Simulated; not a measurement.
Species: At2.75+. Configuration: [Hg] 6p(up 1.5, down 0.75) (fractional occupations, a model configuration). All-electron calculation, scalar-relativistic Kohn-Sham, BLYP, spin-polarised, spherical densities, finite nucleus; Fermi nuclear charge, rms radius 5.5391 fm. Program: a radial shooting solver on a logarithmic mesh with Libxc functionals.

X-ray form factor f0, the Fourier transform of the density (f0(0) = 82.25):

| sin(theta)/lambda (1/angstrom) | f0 (electrons) |
|---|---|
| 0.05 | 81.374 |
| 0.1 | 78.963 |
| 0.15 | 75.535 |
| 0.2 | 71.646 |
| 0.25 | 67.693 |
| 0.3 | 63.885 |
| 0.4 | 56.966 |
| 0.5 | 51.004 |
| 0.6 | 45.929 |
| 0.8 | 37.932 |
| 1 | 31.824 |
| 1.25 | 25.774 |
| 1.5 | 21.201 |
| 2 | 15.842 |

The run behind this took 0.39 s of wall time on one thread (processor not recorded).
